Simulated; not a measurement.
Reactions of CH₆O₂Si, SMILES `OC[SiH2]O`.

Gas-phase electronic energies from the program, PBE0-D4/def2-TZVP geometries. CCSD(T)/CBS adds triple-zeta CCSD(T) − MP2 to the extrapolated MP2 energy (def2 sets, frozen cores). This one scheme is used for every species, atoms too. DFT in def2-TZVPP. B3LYP here is the variant with VWN-RPA as its local correlation; programs differ in this. No spin–orbit coupling; open shells (•) take unrestricted orbitals. Spin–orbit coupling would lower the free atoms: a little for C, O, Si. For Ge outer-core shells are correlated without core-valence functions, so the limit isn't a true one: a few kJ/mol of doubt a bond, and 10 to 20 or more in all where bonds break to atoms. Scalar relativity is left out up to krypton. Each species was taken in one conformer, which may not be the lowest. Close contacts that the SMILES don't draw, and that count in the energies: S···Al 2.53 Å in `F[SiH]([AlH2])S`; S···Al 2.49 Å in `O[SiH]([AlH2])S`.

```tsv
reaction	PBE0-D4 (kcal/mol)	MP2/CBS(def2) (kcal/mol)	B3LYP-D4 (kcal/mol)	CCSD(T)/CBS(def2) (kcal/mol)
`OC[SiH2]O` + `[ZnH2]` → `O[SiH2][CH2][ZnH]` + H₂O	-29.5	-35.3	-27.5	-32.3
`OC[SiH2]O` + `OCS` → `O[SiH2]OCS` + CH₃OH	-31.8	-34.3	-34.0	-33.4
`OC[SiH2]O` → `OCO` + `[SiH2]`	84.3	90.1	82.0	83.9
`OC[SiH2]O` + `F[SiH]([AlH2])S` → `OC[SiH2]F` + `O[SiH]([AlH2])S`	-2.3	-2.4	-2.2	-2.3
`OC[SiH2]O` → C• + 6 H• + 2 O• + Si•	849.7	873.8	854.7	860.6
`OC[SiH2]O` + `[CH3][Ge]([NH2])([OH])[F]` → `OC[SiH](O)F` + `[CH3][GeH]([NH2])[OH]`	-16.6	-18.0	-17.0	-17.7
`OC[SiH2]O` + `CCC=O` → `O=CC[SiH2]O` + `CCO`	-10.0	-10.3	-9.6	-9.7
`OC[SiH2]O` + `C[Si](O)(F)F` → `O[SiH2]C[Si](O)(F)F` + CH₃OH	-7.6	-8.1	-7.3	-7.6
`OC[SiH2]O` + `N[C](O)(F)[GeH3]` → `NC(O)(F)[SiH2]O` + `O[CH2][GeH3]`	-1.5	-1.6	-1.6	-1.6
`OC[SiH2]O` → `OC(O)[SiH3]`	32.4	36.7	33.4	34.7
```

Largest T1 diagnostic: 0.016, for `[ZnH2]`.

Wall times of runs on species here (3 to 13 atoms): PBE0-D4/def2-TZVPP single point (24 runs), 0.2 to 8 s each on 2 to 4 threads, plus one NVIDIA H100 GPU for one of the runs; CCSD(T)/def2-TZVPP single point (22 runs), 0.3 s to 7.6 min each on 2 to 4 threads, plus one NVIDIA H100 GPU for one of the runs. They ran on various AMD EPYC, Arm Neoverse and Intel Xeon processors (where recorded). Some hosts and some GPUs were shared with other jobs. The program was a development build.
